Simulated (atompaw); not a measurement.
**Logarithmic derivatives: fermium (Fm), PAW (atompaw)**

- Element: fermium
- Generator: atompaw 4.2.0.5
- Type: PAW
- Functional: PBEsol
- Relativity: scalar-relativistic
- Frozen core: [Xe] 4f14 5d10 5f11
- Valence charge: 11
- Reference configuration: 6s2 6p6 6d1 7s2 7p0
- Partial waves: 6s (bound): rc 1.40 bohr; 7s (bound): rc 1.80 bohr; 6p (bound): rc 2.55 bohr; 7p (bound, empty): rc 3.00 bohr; 6d (bound): rc 3.00 bohr; 6d channel at 0.95 Ry: rc 3.00 bohr
- Local potential: bessel scheme, radius 2.55 bohr
- Core correction: smooth core density matched at 3.00 bohr
- Augmentation charge: sinc compensation charge, radius 2.55 bohr; PAW radius 3.00 bohr; waves and projectors: custom rrkj vanderbiltortho

The phase is arctan(r·u′/u) with u = r·R(r), unwrapped; energies in Ry, scanned from -7 to 5 Ry. A pole is an energy at which the radial function vanishes at the test radius. The pseudo phase is shifted by a multiple of π to meet the all-electron one at the reference energy, and phase errors are pseudo minus all-electron; the curves can meet again beyond the range given. Levels narrower than the energy grid can be missing from the lists of poles.

```csv
channel,radius (bohr),reference energy (Ry),"poles, all-electron","poles, pseudo",unbroken range about the reference energy with phases within 0.05 rad,phase error 1 Ry above the reference energy (rad)
s,3.01,-0.36,"-4.72, 1.65","-4.72, 1.63",below 3.9,-0.001
p,3.01,-0.08,"-1.96, 3.50","-1.96, 3.55",the whole range,+0.004
d,3.01,-0.12,0.68,0.68,below 2.8,-0.000
```

Phases in the p channel:

| E (Ry) | all-electron | pseudo |
| --- | --- | --- |
| -7.00 | 1.439 | 1.439 |
| -6.76 | 1.436 | 1.436 |
| -6.52 | 1.433 | 1.433 |
| -6.28 | 1.430 | 1.430 |
| -6.04 | 1.427 | 1.427 |
| -5.80 | 1.423 | 1.423 |
| -5.56 | 1.420 | 1.420 |
| -5.32 | 1.415 | 1.416 |
| -5.08 | 1.411 | 1.411 |
| -4.84 | 1.406 | 1.406 |
| -4.60 | 1.401 | 1.401 |
| -4.36 | 1.395 | 1.395 |
| -4.12 | 1.387 | 1.388 |
| -3.88 | 1.379 | 1.379 |
| -3.64 | 1.370 | 1.370 |
| -3.40 | 1.358 | 1.358 |
| -3.16 | 1.342 | 1.342 |
| -2.92 | 1.320 | 1.320 |
| -2.68 | 1.283 | 1.283 |
| -2.44 | 1.195 | 1.196 |
| -2.20 | 0.413 | 0.413 |
| -1.96 | -1.573 | -1.573 |
| -1.72 | -1.706 | -1.706 |
| -1.48 | -1.760 | -1.760 |
| -1.24 | -1.797 | -1.797 |
| -1.00 | -1.832 | -1.832 |
| -0.76 | -1.870 | -1.870 |
| -0.52 | -1.916 | -1.916 |
| -0.28 | -1.977 | -1.977 |
| -0.04 | -2.063 | -2.063 |
| 0.20 | -2.196 | -2.196 |
| 0.44 | -2.425 | -2.425 |
| 0.68 | -2.843 | -2.841 |
| 0.92 | -3.449 | -3.445 |
| 1.16 | -3.941 | -3.937 |
| 1.40 | -4.218 | -4.214 |
| 1.64 | -4.374 | -4.371 |
| 1.88 | -4.471 | -4.468 |
| 2.12 | -4.537 | -4.534 |
| 2.36 | -4.584 | -4.582 |
| 2.60 | -4.621 | -4.618 |
| 2.84 | -4.651 | -4.648 |
| 3.08 | -4.676 | -4.673 |
| 3.32 | -4.697 | -4.694 |
| 3.56 | -4.717 | -4.713 |
| 3.80 | -4.735 | -4.731 |
| 4.04 | -4.752 | -4.748 |
| 4.28 | -4.769 | -4.764 |
| 4.52 | -4.786 | -4.781 |
| 4.76 | -4.805 | -4.798 |
| 5.00 | -4.825 | -4.817 |

Time and hardware: the atompaw run behind this took 21 s on one thread of AMD EPYC 7R43. Launch command: `atompaw < Fm.input > Fm.log`. The host was shared with other jobs.
